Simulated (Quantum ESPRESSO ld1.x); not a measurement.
Input file for ld1.x (Quantum ESPRESSO 7.5):

```
 &input
    zed=92.0,
    iswitch=1,
    rel=2,
    dft='BLYP',
    config='[Rn] 5f3 7s2',
    rel_dist='energy',
    verbosity='high',
    lsmall=.true.,
    prefix='ld1',
    max_out_wfc=37,
    file_charge='ld1.rho',
 /
```

Command: `OMP_NUM_THREADS=1 ld1.x < ld1.in > ld1.out`

Output (excerpt):

```
     Program LD1 v.7.5 starts

     --------------------------- All-electron run ----------------------------

     dirac relativistic calculation

     atomic number is 92.00
     dft =BLYP   lsd =0 sic =0 latt =0  beta=0.20 tr2=1.0E-14
     Exchange-correlation= BLYP
                           (   1   3   1   3   0   0   0)
     mesh =2141 r(mesh) =  99.30654 a.u. xmin = -8.00 dx = 0.00800
     1 Ry =  13.60569312 eV, c = 137.03599908

     n l j   nl                  e(Ry)          e(Ha)          e(eV)
     Spin orbit split results
     1 0 0.5 1S 1( 2.00)   -8514.933538183   -4257.466769091-115851.5726832
     2 0 0.5 2S 1( 2.00)   -1590.578638273    -795.289319137 -21640.9248403
     2 1 0.5 2P 1( 2.00)   -1533.379128586    -766.689564293 -20862.6858647
     2 1 1.5 2P 1( 4.00)   -1251.821075656    -625.910537828 -17031.8934003
     3 0 0.5 3S 1( 2.00)    -401.823002444    -200.911501222  -5467.0804610
     3 1 0.5 3P 1( 2.00)    -375.914289684    -187.957144842  -5114.5744660
     3 1 1.5 3P 1( 4.00)    -311.038858887    -155.519429444  -4231.8992633
     4 0 0.5 4S 1( 2.00)    -102.719145673     -51.359572837  -1397.5651739
     4 1 0.5 4P 1( 2.00)     -91.065279290     -45.532639645  -1239.0062442
     4 1 1.5 4P 1( 4.00)     -74.151265461     -37.075632731  -1008.8793625
     3 2 1.5 3D 1( 4.00)    -270.174032954    -135.087016477  -3675.9049822
     3 2 2.5 3D 1( 6.00)    -257.020165715    -128.510082858  -3496.9375011
     5 0 0.5 5S 1( 2.00)     -23.193131411     -11.596565705   -315.5586285
     5 1 0.5 5P 1( 2.00)     -18.677073986      -9.338536993   -254.1145371
     5 1 1.5 5P 1( 4.00)     -14.675567196      -7.337783598   -199.6712637
     4 2 1.5 4D 1( 4.00)     -55.639381610     -27.819690805   -757.0123517
     4 2 2.5 4D 1( 6.00)     -52.531288349     -26.265644174   -714.7245886
     6 0 0.5 6S 1( 2.00)      -4.016141869      -2.008070934    -54.6423938
     5 2 1.5 5D 1( 4.00)      -8.087522755      -4.043761378   -110.0363527
     5 2 2.5 5D 1( 6.00)      -7.495596989      -3.747798495   -101.9827924
     4 3 2.5 4F 1( 6.00)     -28.204694746     -14.102347373   -383.7444213
     4 3 3.5 4F 1( 8.00)     -27.395189213     -13.697594606   -372.7305375
     6 1 0.5 6P 1( 2.00)      -2.712495350      -1.356247675    -36.9053793
     6 1 1.5 6P 1( 4.00)      -2.054294612      -1.027147306    -27.9501021
     5 3 2.5 5F 1( 3.00)      -0.776588231      -0.388294116    -10.5660212
     5 3 3.5 5F 1( 0.00)      -0.714991141      -0.357495571     -9.7279501
     7 0 0.5 7S 1( 2.00)      -0.719883025      -0.359941513     -9.7945075
     Averaged results
     1 0     1S 1( 2.00)   -8514.933538183   -4257.466769091-115851.5726832
     2 0     2S 1( 2.00)   -1590.578638273    -795.289319137 -21640.9248403
     2 1     2P 1( 6.00)   -1345.673759966    -672.836879983 -18308.8242218
     3 0     3S 1( 2.00)    -401.823002444    -200.911501222  -5467.0804610
     3 1     3P 1( 6.00)    -332.664002486    -166.332001243  -4526.1243309
     4 0     4S 1( 2.00)    -102.719145673     -51.359572837  -1397.5651739
     4 1     4P 1( 6.00)     -79.789270071     -39.894635035  -1085.5883231
     3 2     3D 1(10.00)    -262.281712611    -131.140856305  -3568.5244936
     5 0     5S 1( 2.00)     -23.193131411     -11.596565705   -315.5586285
     5 1     5P 1( 6.00)     -16.009402793      -8.004701396   -217.8190215
     4 2     4D 1(10.00)     -53.774525653     -26.887262827   -731.6396939
     6 0     6S 1( 2.00)      -4.016141869      -2.008070934    -54.6423938
     5 2     5D 1(10.00)      -7.732367296      -3.866183648   -105.2042165
     4 3     4F 1(14.00)     -27.742120155     -13.871060078   -377.4507734
     6 1     6P 1( 6.00)      -2.273694858      -1.136847429    -30.9351945
     5 3     5F 1( 3.00)      -0.741389894      -0.370694947    -10.0871234
     7 0     7S 1( 2.00)      -0.719883025      -0.359941513     -9.7945075

     final scf error:  5.0E-15 reached in  31 iterations

     Etot =  -56168.086864 Ry,  -28084.043432 Ha, -764205.753171 eV

     Ekin =   68941.865227 Ry,   34470.932614 Ha,  938001.861610 eV
     Encl = -145049.252806 Ry,  -72524.626403 Ha,-1973495.621403 eV
     Eh   =   20898.890065 Ry,   10449.445032 Ha,  284343.884834 eV
     Exc  =    -959.589349 Ry,    -479.794675 Ha,  -13055.878213 eV

     normalization and overlap integrals

     s(1S/1S) =  1.000000  <r> =   0.0136  <r2> =    0.0003  r(max) =   0.0081
     LC norm =  0.87230509 + SC norm =  0.12769491 =  1.00000000
     s(2S/2S) =  1.000000  <r> =   0.0565  <r2> =    0.0039  r(max) =   0.0485
     LC norm =  0.96992007 + SC norm =  0.03007993 =  1.00000000
     s(2P/2P) =  1.000000  <r> =   0.0458  <r2> =    0.0027  r(max) =   0.0352
     LC norm =  0.96981313 + SC norm =  0.03018687 =  1.00000000
     s(2P/2P) =  1.000000  <r> =   0.0560  <r2> =    0.0038  r(max) =   0.0437
     LC norm =  0.97448970 + SC norm =  0.02551030 =  1.00000000
     s(3S/3S) =  1.000000  <r> =   0.1471  <r2> =    0.0249  r(max) =   0.1373
     LC norm =  0.98967920 + SC norm =  0.01032080 =  1.00000000
     s(3P/3P) =  1.000000  <r> =   0.1382  <r2> =    0.0224  r(max) =   0.1267
     LC norm =  0.98973138 + SC norm =  0.01026862 =  1.00000000
     s(3P/3P) =  1.000000  <r> =   0.1566  <r2> =    0.0285  r(max) =   0.1440
     LC norm =  0.99110647 + SC norm =  0.00889353 =  1.00000000
     s(4S/4S) =  1.000000  <r> =   0.3199  <r2> =    0.1157  r(max) =   0.3055
     LC norm =  0.99625780 + SC norm =  0.00374220 =  1.00000000
     s(4P/4P) =  1.000000  <r> =   0.3183  <r2> =    0.1155  r(max) =   0.3007
     LC norm =  0.99636142 + SC norm =  0.00363858 =  1.00000000
     s(4P/4P) =  1.000000  <r> =   0.3549  <r2> =    0.1431  r(max) =   0.3363
     LC norm =  0.99689159 + SC norm =  0.00310841 =  1.00000000
     s(3D/3D) =  1.000000  <r> =   0.1351  <r2> =    0.0214  r(max) =   0.1115
     LC norm =  0.99121342 + SC norm =  0.00878658 =  1.00000000
     s(3D/3D) =  1.000000  <r> =   0.1405  <r2> =    0.0230  r(max) =   0.1160
     LC norm =  0.99155718 + SC norm =  0.00844282 =  1.00000000
     s(5S/5S) =  1.000000  <r> =   0.6676  <r2> =    0.4983  r(max) =   0.6327
     LC norm =  0.99879885 + SC norm =  0.00120115 =  1.00000000
     s(5P/5P) =  1.000000  <r> =   0.6949  <r2> =    0.5423  r(max) =   0.6533
     LC norm =  0.99889440 + SC norm =  0.00110560 =  1.00000000
     s(5P/5P) =  1.000000  <r> =   0.7743  <r2> =    0.6729  r(max) =   0.7249
     LC norm =  0.99907615 + SC norm =  0.00092385 =  1.00000000
     s(4D/4D) =  1.000000  <r> =   0.3517  <r2> =    0.1426  r(max) =   0.3231
     LC norm =  0.99710104 + SC norm =  0.00289896 =  1.00000000
     s(4D/4D) =  1.000000  <r> =   0.3626  <r2> =    0.1513  r(max) =   0.3336
     LC norm =  0.99722942 + SC norm =  0.00277058 =  1.00000000
     s(6S/6S) =  1.000000  <r> =   1.4728  <r2> =    2.4223  r(max) =   1.3528
     LC norm =  0.99970790 + SC norm =  0.00029210 =  1.00000000
     s(5D/5D) =  1.000000  <r> =   0.8688  <r2> =    0.8574  r(max) =   0.7852
     LC norm =  0.99926908 + SC norm =  0.00073092 =  1.00000000
     s(5D/5D) =  1.000000  <r> =   0.8970  <r2> =    0.9142  r(max) =   0.8108
     LC norm =  0.99930894 + SC norm =  0.00069106 =  1.00000000
     s(4F/4F) =  1.000000  <r> =   0.3521  <r2> =    0.1453  r(max) =   0.2843
     LC norm =  0.99757156 + SC norm =  0.00242844 =  1.00000000
     s(4F/4F) =  1.000000  <r> =   0.3575  <r2> =    0.1497  r(max) =   0.2889
     LC norm =  0.99762406 + SC norm =  0.00237594 =  1.00000000
     s(6P/6P) =  1.000000  <r> =   1.6467  <r2> =    3.0465  r(max) =   1.4773
     LC norm =  0.99976728 + SC norm =  0.00023272 =  1.00000000
     s(6P/6P) =  1.000000  <r> =   1.8813  <r2> =    3.9813  r(max) =   1.6656
     LC norm =  0.99982115 + SC norm =  0.00017885 =  1.00000000
     s(5F/5F) =  1.000000  <r> =   1.4529  <r2> =    2.6227  r(max) =   1.0557
     LC norm =  0.99970332 + SC norm =  0.00029668 =  1.00000000
     s(5F/5F) =  1.000000  <r> =   1.4986  <r2> =    2.8045  r(max) =   1.0727
     LC norm =  0.99971788 + SC norm =  0.00028212 =  1.00000000
     s(7S/7S) =  1.000000  <r> =   3.7030  <r2> =   15.3258  r(max) =   3.2878
     LC norm =  0.99995346 + SC norm =  0.00004654 =  1.00000000

     LC charge = 90.25235945 + SC charge =  0.74764055 = 91.00000000

     ------------------------ End of All-electron run ------------------------
```

Run on one thread of a shared host, so times are rough (Intel(R) Xeon(R) Processor @ 2.60GHz): 0.54 s of CPU time, 1.4 s wall, 31 iterations on 2141 mesh points.
